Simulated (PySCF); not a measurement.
**A series of derivatives of N#CC([SiH3])C=O**

Parent skeleton `[N:1]#[C:2][CH:3]([SiH3:4])[CH:5]=[O:6]`; one hydrogen on atom 3 is replaced by X. Hydrogens on one atom are averaged.

- shieldings: GIAO PBE0/pcSseg-1
- coordinates at the GFN2-xTB level
- run in PySCF 2.14.0 with density-fitted response routines
- one averaged value for each set of equivalent atoms, gas phase, relativity neglected, a single conformation

Chemical shifts δ = σref − σ; 15N (σref 267.73) against NH3; 13C (σref 186.93) and 29Si (σref 349.16) and 1H (σref 31.72) vs TMS; H2O for 17O (σref 336.08), all at this level.

**Question.** Order these by the shift of Si4, most shielded first.
A. X = OiPr
B. X = OCHO
C. X = cBu
D. X = allyl
E. X = propynyl
F. X = CH2CN

**Answer.** B (-65.0 ppm), C (-57.3 ppm), D (-55.3 ppm), F (-52.3 ppm), A (-46.6 ppm), E (-44.5 ppm).

**Question.** Order these by the shift of O6, most shielded first.
A. X = CH2CN
B. X = OSiH3
C. X = propynyl
D. X = OiPr
E. X = OCHO
F. X = allyl

**Answer.** B (621.3 ppm), E (650.8 ppm), A (670.1 ppm), F (673.0 ppm), C (697.8 ppm), D (699.4 ppm).

**Question.** Order these by the shift of H(Si4), most shielded first.
A. X = CH2CN
B. X = allyl
C. X = OCHO

**Answer.** B (3.97 ppm), A (4.29 ppm), C (4.68 ppm).

Unscaled 17O shifts of doubly bonded oxygen tend to come out too high, by tens of ppm or more. Experimental scales use liquid or dissolved standards, which lie at an offset from isolated NH3 (liquid NH3: subtract about 20 ppm) and H2O (liquid H2O: subtract about 36 ppm). Unscaled 15N shifts of sp2 nitrogen come out 20 to 40 ppm too high even then.

Cost: 8 timed runs behind this (PBE0/pcSseg-1 NMR shielding; inputs of 14 to 21 atoms) took 28 s to 1.9 min of wall time each (median 69 s), on one thread of Arm Neoverse N1 or Arm Neoverse V1. The hosts were shared with other jobs, which can slow a run.
